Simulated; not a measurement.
Reactions of Cl2H6N2Si2, SMILES `N[SiH2][Si](N)(Cl)Cl`.

Calculated with an electronic-structure code (gas phase, PBE0-D4/def2-TZVP geometries, no zero-point term in ΔE). CCSD(T)/CBS is the MP2 limit (def2-TZVPP, def2-QZVPP) plus CCSD(T) − MP2 in def2-TZVPP, frozen cores. This one scheme is used for every species. DFT in def2-TZVPP. def2 core potentials past Kr. For Te outer-core shells are correlated without core-valence functions, which leaves a few kJ/mol of doubt a bond. One conformer a species, not always the lowest.

```json
{"reaction": "`N[SiH2][Si](N)(Cl)Cl` + NH₃ → `N[Si](N)(Cl)Cl` + `N[SiH3]`", "PBE-D4 (kJ/mol)": "-56", "ωB97X-V (kJ/mol)": "-76", "HF/CBS(def2) (kJ/mol)": "-101", "MP2/CBS(def2) (kJ/mol)": "-82"}
{"reaction": "`N[SiH2][Si](N)(Cl)Cl` → `N[Si@@H](Cl)[Si@@H](N)Cl`", "PBE-D4 (kJ/mol)": "-16", "ωB97X-V (kJ/mol)": "-15", "HF/CBS(def2) (kJ/mol)": "-14", "MP2/CBS(def2) (kJ/mol)": "-15"}
{"reaction": "`N[SiH2][Si](N)(Cl)Cl` → `N[Si](N)(Cl)Cl` + `[SiH2]`", "PBE-D4 (kJ/mol)": "218", "ωB97X-V (kJ/mol)": "212", "HF/CBS(def2) (kJ/mol)": "172", "MP2/CBS(def2) (kJ/mol)": "216"}
{"reaction": "`N[SiH2][Si](N)(Cl)Cl` + NH₃ → `N[SiH2]N` + `N[SiH](Cl)Cl`", "PBE-D4 (kJ/mol)": "-43", "ωB97X-V (kJ/mol)": "-63", "HF/CBS(def2) (kJ/mol)": "-91", "MP2/CBS(def2) (kJ/mol)": "-71"}
{"reaction": "`N[SiH2][Si](N)(Cl)Cl` + H–F → `N[Si](F)(Cl)Cl` + `N[SiH3]`", "PBE-D4 (kJ/mol)": "-124", "ωB97X-V (kJ/mol)": "-152", "HF/CBS(def2) (kJ/mol)": "-189", "MP2/CBS(def2) (kJ/mol)": "-149"}
{"reaction": "`N[SiH2][Si](N)(Cl)Cl` + `N[SiH2]F` → `N[SiH](F)[Si](N)(Cl)Cl` + `N[SiH3]`", "PBE-D4 (kJ/mol)": "3", "ωB97X-V (kJ/mol)": "4", "HF/CBS(def2) (kJ/mol)": "7", "MP2/CBS(def2) (kJ/mol)": "7"}
{"reaction": "`N[SiH2][Si](N)(Cl)Cl` + H₂O → `N[Si](O)(Cl)Cl` + `N[SiH3]`", "PBE-D4 (kJ/mol)": "-89", "ωB97X-V (kJ/mol)": "-113", "HF/CBS(def2) (kJ/mol)": "-143", "MP2/CBS(def2) (kJ/mol)": "-114"}
{"reaction": "`N[SiH2][Si](N)(Cl)Cl` + `B[TeH]` → `B[Te][SiH2]N` + `N[SiH](Cl)Cl`", "PBE-D4 (kJ/mol)": "-54", "ωB97X-V (kJ/mol)": "-58", "HF/CBS(def2) (kJ/mol)": "-69", "MP2/CBS(def2) (kJ/mol)": "-77"}
{"reaction": "`N[SiH2][Si](N)(Cl)Cl` + H₂ → `N[SiH](Cl)Cl` + `N[SiH3]`", "PBE-D4 (kJ/mol)": "-2", "ωB97X-V (kJ/mol)": "-22", "HF/CBS(def2) (kJ/mol)": "-60", "MP2/CBS(def2) (kJ/mol)": "-19"}
{"reaction": "`N[SiH2][Si](N)(Cl)Cl` + `FCCF` → `N[Si](F)(Cl)Cl` + `N[SiH2]CCF`", "PBE-D4 (kJ/mol)": "-205", "ωB97X-V (kJ/mol)": "-225", "HF/CBS(def2) (kJ/mol)": "-243", "MP2/CBS(def2) (kJ/mol)": "-251"}
```

Task: Give the CCSD(T)/CBS values in the same order. (An estimate is asked.)

Result: The calculation gave: -77, -15, 200, -65, -147, 6, -110, -65, -21, -237 kJ/mol.

Largest T1 diagnostic: 0.015, for `B[TeH]`.

Wall times of runs on species here (2 to 13 atoms): PBE-D4/def2-TZVPP single point (19 runs), 0.1 to 16 s each on 2 to 4 threads, plus one NVIDIA H100 GPU for 3 of the runs; wB97X-V/def2-TZVPP single point (19 runs), 0.15 to 21 s each on 2 to 4 threads, plus one NVIDIA H100 GPU for 3 of the runs; CCSD(T)/def2-QZVPP single point (9 runs), 0.15 s to 7.5 min each on 2 to 4 threads, plus one NVIDIA H100 GPU for 2 of the runs; PBE0-D4/def2-TZVP vibrational analysis (14 runs), 0.15 s to 4.5 min each on 2 to 4 threads. They ran on various AMD EPYC, Arm Neoverse and Intel Xeon processors (where recorded). Some hosts and some GPUs were shared, and the program was a development build.
